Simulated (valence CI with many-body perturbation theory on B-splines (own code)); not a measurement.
# Questions on Lr89+

Method: configuration interaction combined with many-body perturbation theory (CI+MBPT): four valence electrons over a frozen Dirac-Fock core [Ne], a basis of 11 s, 11 p, 9 d, 7 f, 5 g, 2 h, 1 i functions for each j, with the one-electron correlation potential Σ1, the two-electron term Σ2, the three-electron term Σ3, Breit, model QED; selected CI, second order for the rest (own B-spline code, finite nucleus).

The last digits are not significant, and no measured levels were compared; by estimate large intervals hold to a few tenths of a per cent, small ones and those within an open d or f shell to about a per cent.

Levels are named by their leading jj configuration (3d3/2^4 stands for four electrons in 3d with j = 3/2), which in mixed levels can hold well under half, so a name can repeat and another be missing.

Rates and lifetimes use the calculated energies. Strong lines usually hold to 10 to 20 %, long lifetimes can be off by a factor of two.

What is the ground level?

(3s^2 3p1/2^2) J=0, composition 67 % 3s2.3p2 3P + 33 % 3s2.3p2 1S.

What are the static dipole polarisabilities of the lowest levels?

(3s^2 3p1/2^2) J=0 0.000275 bohr³, of which the core gives 9.32e-06.

How well does LS coupling describe the low levels?

Among the lowest 20 levels the leading LS term, summed over configurations, holds 58 % on average. For single configurations the figures are 53 % in LS and 91 % in jj coupling. Terms mix most in the J = 2 level at 23599 × 10³ cm⁻¹, where the leading one holds 26 %.

Name the longest-lived excited levels whose lifetime is computed, and their main decay.

(3s^2 3p1/2 3p3/2) J=2 at 15149 × 10³ cm⁻¹ lives 313 ps, mostly by E2 to (3s^2 3p1/2^2) J=0.

Where does the other parity begin?

At (3s 3p1/2^2 3p3/2) J=2, 17450 × 10³ cm⁻¹.

What is the ionisation energy?

15349 eV; NIST lists 15300 ± 300 eV (theoretical).

Cost: the run behind this took 2.9 min of wall time on one thread of Arm Neoverse V2. The host was shared with other jobs, which can slow a run.
